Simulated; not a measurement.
`BN(B)C` + `BC(C)F` → `BC(B)(C)F` + `BNC`  (formal exchange of groups at a B–N bond)

Gas-phase electronic energies from the program, PBE0-D4/def2-TZVP geometries. CCSD(T)/CBS is the MP2 limit (def2-TZVPP, def2-QZVPP) plus CCSD(T) − MP2 in def2-TZVPP, frozen cores. This one scheme is used for every species. DFT in def2-TZVPP.

```csv
level,ΔE (kcal/mol)
ωB97M-V,20.9
PBE0,18.6
```

Q: What does CCSD(T)/CBS give? (Estimate.)

A: the program gave: +22.8 kcal/mol. The listed levels differ from it by -1.9, -4.2 kcal/mol.

Largest T1 diagnostic among the species: 0.012.

From PBE to PBE0 (25 % exact exchange), in def2-TZVPP and without D4, ΔE moves by +2.4 kcal/mol. In def2-TZVPP, CCSD(T) changes the Hartree–Fock value by −11.3 kcal/mol (the triples alone add −1.7 kcal/mol) and MP2 changes it by −12.0 kcal/mol.

CCSD(T)/CBS has its own doubt, a few kJ/mol and more with outer-core shells, so smaller differences from it don't rank the levels.

Wall times of runs on species here: PBE0-D4/def2-TZVP vibrational analysis (3 runs), 28 s to 1.9 min each. They ran on 2 to 4 threads of AMD EPYC 7R13 or Arm Neoverse V2. Shared hosts; development build.
